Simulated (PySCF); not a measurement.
Input of a run (PBE0-D3(BJ)/def2-SVP geometry optimisation, gas phase (PySCF 2.14.0)), started from GFN2-xTB:
```
{"job": {"xc": "PBE0", "basis": "def2-SVP", "d3": "d3bj", "grid": 1, "shake": 0.01, "kind": "geom"}, "charge": 0, "multiplicity": 1}
C     -1.701060    -1.063800     0.522940
C     -0.501380    -0.358360     0.010420
O     -0.059250    -0.478560    -1.116290
S      0.367170     0.697770     1.112370
Si     1.788450     1.098210    -0.493840
H     -1.469690    -1.638880     1.383720
H     -2.436270    -0.294180     0.839880
H     -2.135680    -1.659340    -0.264290
H      2.466740    -0.144480    -0.726910
H      1.057860     1.787470    -1.521620
H      2.661210     2.028320     0.237960
```

Output (energies in Eh, forces in Eh/bohr):
```
step   0  E = -841.98667512  max force = 0.029102
step   1  E = -841.99512118  max force = 0.008084
step   2  E = -841.99577700  max force = 0.004208
step   3  E = -841.99586496  max force = 0.003051
step   4  E = -841.99589376  max force = 0.001240
step   5  E = -841.99591655  max force = 0.000268
step   6  E = -841.99591707  max force = 0.000127
optimisation converged
```

**Question.** Summarise the run.

**Answer.** The energy falls by 24.3 kJ/mol over 7 energy and gradient evaluations, the largest force component goes from 0.0291 to 1.3e-04 Eh/bohr, and the atoms move by 0.160 Å rms after alignment. The bond that changes most is Si5–H9 (SiH3 silicon to Si–H hydrogen), which lengthens by 0.053 Å. Bonds longer at the end by more than 0.005 Å: 7 of 10; shorter: 3. Among the angles that change most is H9–Si5–H10, from 122.7° to 111.8°. The energy never rose by more than 1e-6 Eh on the way. The first step brought 91 % of the lowering.

**Question.** What are the final bond lengths?

**Answer.** C1–C2 1.502 Å, C2=O3 1.203 Å, C2–S4 1.798 Å, S4–Si5 2.169 Å, C1–H6 1.100 Å, C1–H7 1.100 Å, C1–H8 1.097 Å, Si5–H9 1.487 Å, Si5–H10 1.487 Å, Si5–H11 1.492 Å. Numbering counts from 1 in the input's order; the species is `CC(=O)S[SiH3]`.

The run used 108 basis functions and 49 SCF cycles in all. Time: 30 s; peak memory 0.45 GiB. Hardware: Arm Neoverse V1, one thread, shared host.

Not checked by PBE0-D3(BJ)/def2-SVP frequencies. One conformer, not necessarily the lowest.

The values belong to the conformer `[CH3:1][C:2](=[O:3])[S:4][SiH3:5]`: C1–C2–S4–Si5 -179°.
